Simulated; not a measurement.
`[F][Cd][F]` + `FC(F)=CCl` → `[F][Cd][Cl]` + `FC=C(F)F` at 500 K and 1 bar (formal exchange of groups at a Cd–F bond).

Program: an electronic-structure code. Geometries: PBE0-D4/def2-TZVP. ΔE: electronic, gas phase. CCSD(T)/CBS adds triple-zeta CCSD(T) − MP2 to the extrapolated MP2 energy (def2 sets, frozen cores). def2 core potentials past Kr. For Cd outer-core shells are correlated without core-valence functions, which leaves a few kJ/mol of doubt a bond.

| species | CCSD(T)/CBS energy (Eh) | H − E (kJ/mol) | S (J/(mol·K)) |
| --- | --- | --- | --- |
| `[F][Cd][F]` | -367.32284 | 33.2 | 292.7 |
| `FC(F)=CCl` | -736.01906 | 105.6 | 344.3 |
| `[F][Cd][Cl]` | -727.34376 | 32.6 | 310.7 |
| `FC=C(F)F` | -376.01861 | 108.1 | 332.1 |

H − E and S are ideal-gas, rigid-rotor, harmonic terms from PBE0-D4/def2-TZVP. 1 Eh = 2625.50 kJ/mol, R = 8.31446 J/(mol·K).

Question: By hand: ΔE, ΔH, ΔS and ΔG.

Answer: ΔE = (-727.34376) + (-376.01861) − (-367.32284) − (-736.01906) = -0.02047 Eh = -53.7 kJ/mol. Δ(H − E) = 32.6 + 108.1 − 33.2 − 105.6 = 1.9, so ΔH = -51.8 kJ/mol. ΔS = 310.7 + 332.1 − 292.7 − 344.3 = 5.8 J/(mol·K). ΔG = -51.8 − 500 × (5.8)/1000 = -54.7 kJ/mol.

Question: By hand: the equilibrium constant, and the temperature at which ΔG would vanish if ΔH and ΔS stayed fixed.

Answer: log₁₀ K = −ΔG/(RT ln 10) = 5.7. ΔH and −TΔS have one sign here, so there is no such temperature. One of them is within its doubt of zero, so this could turn.

The number of gas molecules stays the same, so ΔS is small and ΔH decides. A doubt of 5 kJ/mol in ΔE shifts log₁₀ K by 0.5 here. These are equilibria of isolated gas molecules and say nothing of rates. Largest T1 diagnostic: 0.018 (customary marks: 0.02 for closed shells, 0.045 for open ones).

Wall-clock times of runs on species here (3 to 6 atoms): PBE0-D4/def2-TZVP relaxation (4 runs), 7.5 to 15 s each; PBE0-D4/def2-TZVP vibrational analysis (4 runs), 26 to 53 s each. They ran on 2 to 4 threads of Intel Xeon Platinum 8488C (where recorded). Some hosts were shared with other jobs. The program was a development build.
